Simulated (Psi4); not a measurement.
Psi4 was given this input:
```
memory 2 GB

molecule {
-1 2
B     0.00409589    0.01392452    0.00870572
Cl    1.75461390   -0.24874663   -0.43087965
Cl   -0.68171649   -0.74958120    1.51644082
Cl   -1.07410209    0.99423238   -1.08812167
}

set {
  basis 6-31g**
  reference uhf
}

energy('scf')
print_variables()
```

### Question
What <S^2> does HF/6-31G** in Psi4 give?

### Answer
0.768

### Question
How many basis functions does 6-31G** give here, with the Cartesian d shells that Psi4 uses for this basis by default?

### Answer
72

### Question
Give the nuclear repulsion energy, which depends only on the geometry.

### Answer
219.2249 Eh

A gas-phase anion may not be bound at this level; its <S^2> then depends on the basis.

The <S^2> belongs to the state on which the SCF converged, which isn't shown to be the lowest.
